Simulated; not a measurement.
Fe II, configuration [Ar] 3d7 (not the ground configuration). All-electron calculation, scalar-relativistic Kohn-Sham, PBEsol, spin-unpolarised, spherical densities, finite nucleus; Fermi nuclear charge, rms radius 3.7377 fm. Program: a radial shooting solver on a logarithmic mesh with Libxc functionals.

Unscreened Slater integrals over Kohn-Sham orbitals (hartree). Empty in this configuration: 4s.

integral       value
F0(3d,3d)    0.78229
F2(3d,3d)    0.34577
F4(3d,3d)    0.21221
F0(3d,3p)    0.89267
F2(3d,3p)    0.40715
G1(3d,3p)    0.50476
G3(3d,3p)    0.30188
F0(3d,3s)    0.91412
G2(3d,3s)    0.37845
F0(3d,2p)     1.1396
F2(3d,2p)    0.19766
G1(3d,2p)    0.14199
G3(3d,2p)   0.080535
F0(3d,4s)    0.39767
G2(3d,4s)   0.059935
F0(3p,3p)     1.0439
F2(3p,3p)    0.51994
F0(3p,3s)     1.0727
G1(3p,3s)    0.70940
F0(3p,2p)     1.4250
F2(3p,2p)    0.27840
G0(3p,2p)    0.10782
G2(3p,2p)    0.11284
F0(3p,4s)    0.41210
G1(3p,4s)   0.023187
F0(3s,3s)     1.1044
F0(3s,2p)     1.4733
G1(3s,2p)    0.11937
F0(3s,4s)    0.41389
G0(3s,4s)   0.016358
F0(2p,2p)     3.8777
F2(2p,2p)     1.8252
F0(2p,4s)    0.43769
G1(2p,4s)  0.0080659
F0(4s,4s)    0.31810

Derived for the open shells (J is the average intra-shell exchange parameter used in DFT+U). 3d: Racah B = F2/49 - 5 F4/441 = 0.004650 hartree, C = 35 F4/441 = 0.01684 hartree, C/B = 3.62, F4/F2 = 0.614, J = (F2 + F4)/14 = 0.03986 hartree.

Cost: the run behind this took 0.07 s (wall time) on one thread (processor not recorded).
